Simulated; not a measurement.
All-electron atom: No in [Rn] 5f14 7s2. Calculated with a radial shooting solver on a logarithmic mesh with Libxc functionals: scalar-relativistic Kohn-Sham, PBE, spin-polarised, spherical densities, point nucleus; hard spherical wall at 12 bohr. Some entries of the table are withheld. Estimate them.

orbital  occ.  eigenvalue (eV)  <r> (bohr)  <r^2> (bohr^2)
1s          2        -150475.3     0.01157       0.0001914
2s          2        -29314.82     0.04856        0.002822
2p          6        -23253.18     0.04692        0.002707
3s          2        -7631.803      0.1258         0.01817
3p          6        -5990.245         (1)         0.02052
3d         10        -4806.753      0.1216         0.01727
4s          2        -2053.021      0.2698         0.08212
4p          6        -1520.304      0.2959         0.09940
4d         10        -1069.202      0.3057          0.1073
4f         14        -618.9020      0.2945          0.1006
5s          2              (2)      0.5447          0.3316
5p          6              (3)         (4)          0.4332
5d         10        -146.4868      0.7161             (5)
6s          2         -63.9887       1.203           1.621
6p          6         -25.5850       1.566           2.779
5f         14          -5.7607       1.059           1.410
7s          2          -4.1136       3.751           16.06
7p          0          -0.6460       5.626           35.16
6d          0          -0.1735       4.071           20.53
6f          0           3.1653       7.655           61.51

Answer. 
(1) 3p <r> (bohr): 0.1329
(2) 5s eigenvalue (eV): -473.8182
(3) 5p eigenvalue (eV): -302.3173
(4) 5p <r> (bohr): 0.6213
(5) 5d <r^2> (bohr^2): 0.5824

The calculation behind this needed 0.46 s of wall time on one thread (processor not recorded).
